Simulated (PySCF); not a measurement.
C₂H₅S (SMILES CC[S]), doublet, at a GFN2-xTB geometry.

Here is a job for PySCF.
```python
from pyscf import gto, scf, dft

mol = gto.Mole()
mol.atom = '''
    C     1.482554    0.659323   -0.016558
    C    -0.031544    0.783952    0.002485
    S    -0.844717   -0.823715    0.008237
    H    -0.371046    1.312006    0.895435
    H    -0.392973    1.316748   -0.878969
    H     1.933955    1.649482   -0.019490
    H     1.830643    0.118414    0.860426
    H     1.808830    0.123132   -0.904755
'''
mol.basis = '6-31g*'
mol.charge = 0
mol.spin = 1
mol.verbose = 5
mol.build()

mf = dft.UKS(mol)
mf.xc = 'b3lyp'
mf.kernel()
```

Q: What does this run give for the dipole moment, total energy, number of basis functions, Mulliken (on the basis functions themselves) charges in atom order, HOMO energy, nuclear repulsion energy?

A: 
```yaml
dipole_moment: 1.84 D
total_energy: -477.3696 Eh
number_of_basis_functions: 56
Mulliken (on the basis functions themselves) charges in atom order: C1 -0.42, C2 -0.43, S3 0.00, H4 0.19, H5 0.19, H6 0.15, H7 0.16, H8 0.16
HOMO energy: -6.17 eV
nuclear_repulsion_energy: 98.6266 Eh
```

These values belong to the state on which the SCF converged, which isn't shown to be the lowest.
